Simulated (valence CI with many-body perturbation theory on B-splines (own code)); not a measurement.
Fr LXXII: electric-dipole lines

Calculated by relativistic CI+MBPT: six valence electrons over a frozen Dirac-Fock core [Ne], a basis of 9 s, 9 p, 8 d, 6 f, 3 g, 1 h functions for each j, with the one-electron correlation potential Σ1 (screened to all orders), the two-electron term Σ2, the three-electron term Σ3, Breit, model QED; selected single and double excitations, second order for the rest, scaled by the run's own slope (own B-spline code, finite nucleus).

No measured spectrum was set against this ion. As an estimate, large intervals hold to a few tenths of a per cent, small ones and those within an open d or f shell to about a per cent. Among the levels kept, up to 1200 cm⁻¹ of a level comes from second order outside the variational space, and about a tenth of that is noise between levels of different J, which matters for small intervals.

Lines 101 to 136 of 136 in falling wavelength, among levels below 94.191 Ry, chosen from the strongest by gf and those to the six lowest levels. Wavelengths and rates use the calculated energies. Electric multipoles are in the length gauge with retardation, E1 and E2 with the static RPA response of the core. Weak lines are less certain than strong ones. Lines between different terms over intervals too small for the method are left out, as are lines whose strength nearly cancels. The highest levels of a list are the least certain.

Levels are named by their leading jj configuration (3d3/2^4 stands for four electrons in 3d with j = 3/2), which in mixed levels can hold well under half, so a name can repeat and another be missing. Letters in brackets count levels of one name in rising energy.

```
λ vac (Å)                               Upper                           Lower   A (s⁻¹)  S (a.u.)
    24.41  (3s^2 3p1/2 3p3/2^2 3d3/2) J=3 [b]      (3s^2 3p1/2^2 3d3/2^2) J=2  1.40e+09  7.05e-05
    24.26      (3s^2 3p1/2^2 3p3/2 3d5/2) J=1      (3s^2 3p1/2^2 3p3/2^2) J=2  9.64e+10  2.04e-03
    23.90  (3s^2 3p1/2 3p3/2^2 3d3/2) J=2 [c]      (3s^2 3p1/2^2 3d3/2^2) J=2  7.43e+08  2.51e-05
    18.67          (3s^2 3p1/2^2 3d5/2^2) J=4  (3s^2 3p1/2^2 3p3/2 3d3/2) J=3  2.74e+09  7.90e-05
    18.34          (3s^2 3p1/2^2 3d5/2^2) J=2  (3s^2 3p1/2^2 3p3/2 3d3/2) J=3  1.20e+09  1.83e-05
    18.33          (3s^2 3p1/2^2 3d5/2^2) J=2  (3s^2 3p1/2^2 3p3/2 3d3/2) J=1  3.27e+09  4.98e-05
    18.04          (3s^2 3p1/2^2 3d5/2^2) J=2  (3s^2 3p1/2^2 3p3/2 3d3/2) J=2  1.49e+09  2.16e-05
    17.50          (3s^2 3p1/2^2 3d5/2^2) J=0  (3s^2 3p1/2^2 3p3/2 3d3/2) J=1  2.76e+08  7.30e-07
    16.13      (3s 3p1/2^2 3p3/2^2 3d3/2) J=2  (3s^2 3p1/2^2 3p3/2 3d5/2) J=1  4.14e+08  4.28e-06
    15.40      (3s 3p1/2^2 3p3/2^2 3d3/2) J=2  (3s^2 3p1/2^2 3p3/2 3d5/2) J=2  7.86e+08  7.08e-06
    12.67      (3s 3p1/2^2 3p3/2^2 3d3/2) J=2  (3s^2 3p1/2^2 3p3/2 3d3/2) J=3  5.98e+09  3.00e-05
    12.67      (3s 3p1/2^2 3p3/2^2 3d3/2) J=2  (3s^2 3p1/2^2 3p3/2 3d3/2) J=1  7.50e+11  3.76e-03
    12.52      (3s 3p1/2^2 3p3/2^2 3d3/2) J=2  (3s^2 3p1/2^2 3p3/2 3d3/2) J=2  4.09e+11  1.98e-03
    12.32  (3s^2 3p1/2 3p3/2^2 3d3/2) J=1 [a]      (3s^2 3p1/2^2 3p3/2^2) J=0  8.71e+11  2.41e-03
    12.28            (3s 3p1/2^2 3p3/2^3) J=2      (3s^2 3p1/2^2 3p3/2^2) J=2  3.22e+12  1.47e-02
    12.05  (3s^2 3p1/2 3p3/2^2 3d3/2) J=1 [b]      (3s^2 3p1/2^2 3p3/2^2) J=0  7.00e+11  1.82e-03
    12.03  (3s^2 3p1/2 3p3/2^2 3d3/2) J=1 [a]      (3s^2 3p1/2^2 3p3/2^2) J=2  1.76e+12  4.54e-03
    11.84  (3s^2 3p1/2 3p3/2^2 3d3/2) J=2 [a]      (3s^2 3p1/2^2 3p3/2^2) J=2  2.19e+09  8.97e-06
    11.77  (3s^2 3p1/2 3p3/2^2 3d3/2) J=1 [b]      (3s^2 3p1/2^2 3p3/2^2) J=2  1.11e+12  2.69e-03
    11.73  (3s^2 3p1/2 3p3/2^2 3d3/2) J=3 [a]      (3s^2 3p1/2^2 3p3/2^2) J=2  1.82e+11  1.01e-03
    11.44  (3s^2 3p1/2 3p3/2^2 3d3/2) J=2 [b]      (3s^2 3p1/2^2 3p3/2^2) J=2  8.01e+11  2.96e-03
    11.32  (3s^2 3p1/2 3p3/2^2 3d3/2) J=1 [c]      (3s^2 3p1/2^2 3p3/2^2) J=0  4.38e+11  9.41e-04
    11.27  (3s^2 3p1/2 3p3/2^2 3d3/2) J=3 [b]      (3s^2 3p1/2^2 3p3/2^2) J=2  1.05e+13  5.19e-02
    11.16  (3s^2 3p1/2 3p3/2^2 3d3/2) J=1 [d]      (3s^2 3p1/2^2 3p3/2^2) J=0  1.51e+13  3.12e-02
    11.16  (3s^2 3p1/2 3p3/2^2 3d3/2) J=2 [c]      (3s^2 3p1/2^2 3p3/2^2) J=2  1.61e+13  5.54e-02
    11.07  (3s^2 3p1/2 3p3/2^2 3d3/2) J=1 [c]      (3s^2 3p1/2^2 3p3/2^2) J=2  1.61e+13  3.24e-02
    10.92  (3s^2 3p1/2 3p3/2^2 3d3/2) J=1 [d]      (3s^2 3p1/2^2 3p3/2^2) J=2  7.66e+12  1.48e-02
    10.22  (3s^2 3p1/2 3p3/2^2 3d5/2) J=1 [a]      (3s^2 3p1/2^2 3p3/2^2) J=0  2.63e+10  4.16e-05
    10.19  (3s^2 3p1/2 3p3/2^2 3d5/2) J=3 [a]      (3s^2 3p1/2^2 3p3/2^2) J=2  7.31e+09  2.67e-05
    10.01  (3s^2 3p1/2 3p3/2^2 3d5/2) J=1 [a]      (3s^2 3p1/2^2 3p3/2^2) J=2  4.35e+08  6.47e-07
    9.921  (3s^2 3p1/2 3p3/2^2 3d5/2) J=1 [b]      (3s^2 3p1/2^2 3p3/2^2) J=0  6.94e+09  1.00e-05
    9.847  (3s^2 3p1/2 3p3/2^2 3d5/2) J=2 [a]      (3s^2 3p1/2^2 3p3/2^2) J=2  4.17e+08  9.82e-07
    9.784  (3s^2 3p1/2 3p3/2^2 3d5/2) J=3 [b]      (3s^2 3p1/2^2 3p3/2^2) J=2  3.18e+07  1.03e-07
    9.753  (3s^2 3p1/2 3p3/2^2 3d5/2) J=2 [b]      (3s^2 3p1/2^2 3p3/2^2) J=2  8.58e+09  1.96e-05
    9.730  (3s^2 3p1/2 3p3/2^2 3d5/2) J=1 [b]      (3s^2 3p1/2^2 3p3/2^2) J=2  2.81e+11  3.83e-04
    9.676  (3s^2 3p1/2 3p3/2^2 3d5/2) J=3 [c]      (3s^2 3p1/2^2 3p3/2^2) J=2  2.19e+10  6.84e-05
```

Run time: the calculation behind this took 6.7 min of wall time on one thread of Intel Xeon at 2.3 GHz. The host was shared with other jobs.
